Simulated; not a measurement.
Consider the redistribution: `B[SiH](F)[SiH2]N` + `CB[SiH2]O` → `C[SiH](F)[SiH2]N` + `BB[SiH2]O`.

Computed with an electronic-structure code on PBE0-D4/def2-TZVP structures; ΔE is electronic, products minus reactants. CCSD(T)/CBS is the MP2 limit (def2-TZVPP, def2-QZVPP) plus CCSD(T) − MP2 in def2-TZVPP, frozen cores. Functionals use def2-TZVPP. B3LYP here is the variant with VWN-RPA as its local correlation; programs differ in this. One conformer a species, not always the lowest. Close contacts that the SMILES don't draw, and that count in the energies: H···B 1.34 Å in `BB[SiH2]O`.

Task: Is it downhill or uphill in electronic energy at CCSD(T)/CBS, and by how much? (Best estimate.)

Result: Computed: Downhill: ΔE = -52.3 kJ/mol.

Task: What do these levels give: PBE-D4, r2SCAN-D4, B3LYP-D4, ωB97X-V, B2PLYP, PBE0, HF/def2-TZVPP, SCS-MP2/def2-TZVPP, CCSD/def2-TZVPP, HF/def2-QZVPP, MP2/CBS(def2), CCSD/CBS(def2)? (Best estimate.)

Result: The calculation gave: PBE-D4 -65.1, r2SCAN-D4 -60.6, B3LYP-D4 -32.9, ωB97X-V -38.1, B2PLYP -39.3, PBE0 -55.0, HF/def2-TZVPP 33.2, SCS-MP2/def2-TZVPP -42.4, CCSD/def2-TZVPP -32.9, HF/def2-QZVPP 32.1, MP2/CBS(def2) -69.8, CCSD/CBS(def2) -39.2 kJ/mol.

Largest T1 diagnostic among the species: 0.013.

The D4 term adds −3.7 kJ/mol with B3LYP and −1.7 kJ/mol with PBE0; it sums over pairs of atoms, weighted by their polarisabilities, and B3LYP, whose exchange is more repulsive, gets the larger term. From PBE to PBE0 (25 % exact exchange), in def2-TZVPP and without D4, ΔE moves by +7.8 kJ/mol.

Wall times of runs on species here (10 to 13 atoms): PBE-D4/def2-TZVPP single point (4 runs), 2.6 to 3.3 s each; r2SCAN-D4/def2-TZVPP single point (4 runs), 4.8 to 6 s each; MP2/def2-QZVPP single point (4 runs), 19 to 28 s each; CCSD(T)/def2-TZVPP single point (4 runs), 65 s to 6.2 min each. They ran on 2 to 4 threads of Arm Neoverse V1 or Arm Neoverse V2. The hosts were shared with other jobs. The program was a development build.
